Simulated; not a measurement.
Values are calculated unless marked as measured or tabulated.
The moscovium ion Mc6+ is in [Rn] 5f14 6d(3/2: 4, 5/2: 5). Code: a radial shooting solver on a logarithmic mesh with Libxc functionals. Model: Dirac Kohn-Sham, PBE, spin-unpolarised, spherical densities, finite nucleus; Fermi nuclear charge, rms radius of each element as measured or else 0.836 A^(1/3) + 0.57 fm. Sub-shells are occupied by j as written (lower j first in brackets). One electron is removed from 5f7/2, 6p3/2, 6d5/2, 6d3/2 in turn, with full relaxation. Which removal costs least, and what does each cost?

Answer. 6d5/2 92.632 eV; 6d3/2 98.602 eV; 6p3/2 151.40 eV; 5f7/2 188.77 eV. The 6d5/2 electron leaves first.

Run times: 5 timed runs behind this took 0.27 s of wall time each, on one thread (processor not recorded).
